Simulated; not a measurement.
# A geometry optimisation of C8H20O4W with PBE-D3(BJ)/def2-SVP

The starting geometry of this gas-phase triplet was optimised with GFN2-xTB.

| atom | x (Å) | y (Å) | z (Å) |
| --- | --- | --- | --- |
| C | -0.7757 | 2.0941 | 0.5073 |
| C | -0.0462 | 2.3942 | 1.8060 |
| C | 2.6794 | 1.5307 | -0.6839 |
| C | 2.8066 | 1.0424 | -2.1452 |
| C | -0.9066 | -0.0495 | -0.5487 |
| C | 0.6638 | -1.7066 | 1.2670 |
| C | -2.7103 | -1.3684 | 0.3170 |
| C | -3.3426 | -2.7095 | -0.0105 |
| O | -1.2278 | 0.7347 | 0.5052 |
| O | 1.8727 | 0.7164 | 0.0745 |
| O | -0.2882 | 0.3665 | -1.5545 |
| O | -1.7349 | -1.1032 | -0.6961 |
| W | 1.2096 | -0.8810 | -0.7465 |
| H | -1.6732 | 2.7171 | 0.4086 |
| H | -0.1289 | 2.2620 | -0.3607 |
| H | 0.2295 | 3.4448 | 1.8343 |
| H | 0.8524 | 1.7835 | 1.8654 |
| H | -0.6879 | 2.1704 | 2.6540 |
| H | 3.6858 | 1.5829 | -0.2281 |
| H | 2.2687 | 2.5614 | -0.6832 |
| H | 3.3296 | 1.7906 | -2.7416 |
| H | 1.8048 | 0.8998 | -2.5890 |
| H | 3.3844 | 0.1087 | -2.1875 |
| H | 2.6465 | -1.7383 | -0.5204 |
| H | 0.5626 | -2.0541 | -1.7914 |
| H | 0.0160 | -2.5866 | 1.2059 |
| H | 0.1367 | -0.9384 | 1.8430 |
| H | 1.5340 | -1.9990 | 1.8651 |
| H | -3.4563 | -0.5639 | 0.3133 |
| H | -2.2266 | -1.3936 | 1.2978 |
| H | -4.0839 | -2.9611 | 0.7424 |
| H | -2.5748 | -3.4772 | -0.0341 |
| H | -3.8193 | -2.6696 | -0.9853 |

Question: Predict what becomes of its bonds when it is optimised with PBE-D3(BJ)/def2-SVP.

Answer: A bond breaks, giving a structure with H26 bridging W13 and C6, given below by its coordinates. Distances that change by over a tenth: C4–W13 (2.86 → 3.73 Å), W13–H26 (2.85 → 2.45 Å). Contacts that open: C5–W13 (2.28 → 3.52 Å).

The energy falls by 2.22 eV over 38 steps:

```json
{"step": "1", "E − E(last) (eV)": "2.224"}
{"step": "5", "E − E(last) (eV)": "0.527"}
{"step": "9", "E − E(last) (eV)": "0.309"}
{"step": "13", "E − E(last) (eV)": "0.141"}
{"step": "17", "E − E(last) (eV)": "0.048"}
{"step": "22", "E − E(last) (eV)": "0.013"}
{"step": "26", "E − E(last) (eV)": "0.008"}
{"step": "30", "E − E(last) (eV)": "0.003"}
{"step": "34", "E − E(last) (eV)": "0.001"}
{"step": "38", "E − E(last) (eV)": "0.000"}
```

Final geometry (Å):

```xyz
33

C    -0.8877    1.7012    0.5123
C    -0.2367    1.6836    1.8820
C     2.9473    1.7925   -1.1573
C     3.3302    1.7513   -2.6295
C    -1.4964   -0.5632    0.0477
C     2.0448   -1.8215    1.4217
C    -3.8343   -1.0664    0.3451
C    -4.7093   -2.2950    0.2195
O    -1.9034    0.6597    0.3999
O     1.8711    0.8980   -0.8640
O    -0.3464   -0.8862   -0.2373
O    -2.4790   -1.4615    0.0143
W     1.9507   -0.9882   -0.5051
H    -1.4516    2.6371    0.3361
H    -0.1292    1.5598   -0.2847
H     0.4878    2.5194    1.9529
H     0.3276    0.7436    2.0421
H    -0.9836    1.7997    2.6925
H     3.8282    1.5533   -0.5208
H     2.6022    2.8136   -0.8740
H     4.1279    2.4905   -2.8493
H     2.4545    1.9815   -3.2696
H     3.7048    0.7429   -2.8996
H     3.6627   -1.1103   -0.7036
H     1.7527   -2.1340   -1.7995
H     2.0127   -2.8820    1.0424
H     1.1726   -1.6846    2.0996
H     2.9905   -1.7053    1.9917
H    -4.1501   -0.2565   -0.3453
H    -3.8449   -0.6489    1.3737
H    -5.7578   -2.0344    0.4646
H    -4.3765   -3.0919    0.9132
H    -4.6817   -2.6977   -0.8119
```

The end wasn't checked by frequencies. Open shells are spin-unrestricted. The triplet needn't be the ground state. Atoms past krypton carry core potentials, without spin–orbit terms. Run with an electronic-structure code, 4.9 min on 8 threads of Intel(R) Xeon(R) Platinum 8488C (Sapphire Rapids) (shared host).
